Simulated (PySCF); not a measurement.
Orbital gap (eV) of eight compounds of closed-shell metals: PBE beside B3LYP, computed with PySCF for isolated molecules in the bases named; differences from unrounded values. The eight are the first of their class met in an unordered collection, after screening for sound electronic states; none was chosen by its value. Each molecule has one DFT geometry for both levels.

```csv
molecule,basis,B3LYP,PBE,difference
"Ga(H)2(Me)(PH3) (CH8GaP), SMILES P.[GaH2][CH3] (of its parts, which are bonded in the computed structure), neutral, multiplicity 1",def2-TZVP,6.84,5.20,-1.64
"Ga(F)(Br)(NH2) (BrFGaH₂N), SMILES [F][Ga]([Br])[NH2]",def2-TZVP,6.20,4.44,-1.76
"Al(F)3(MeCN) (C2H3AlF3N), SMILES CC#N.[F][Al]([F])[F] (of its parts, which are bonded in the computed structure), neutral, multiplicity 1",def2-TZVP,8.03,5.48,-2.55
"Ga(F)2(Cl)(NH3) (ClF2GaH3N), SMILES N.[F][Ga]([F])[Cl] (of its parts, which are bonded in the computed structure), neutral, multiplicity 1",def2-TZVP,7.53,5.83,-1.70
"CH5AlS2, SMILES [CH3][Al]([SH])[SH]",def2-TZVP,6.50,4.98,-1.52
"Al(OH)(SiH3)2 (AlH7OSi2), SMILES [OH][Al]([SiH3])[SiH3]",def2-TZVP,4.78,3.36,-1.42
"Ga(CF3)(H)2 (CH2F3Ga), SMILES [GaH2][C](F)(F)F",def2-TZVP,5.86,4.11,-1.75
"Al(All)(Cl)(F) (C3H5AlClF), SMILES C=C[CH2][Al]([F])[Cl]",def2-TZVP,5.78,4.20,-1.59
```

PBE lies below B3LYP in 8 and above it in 0 of the eight; the mean signed difference is -1.74 and the largest -2.55 eV.
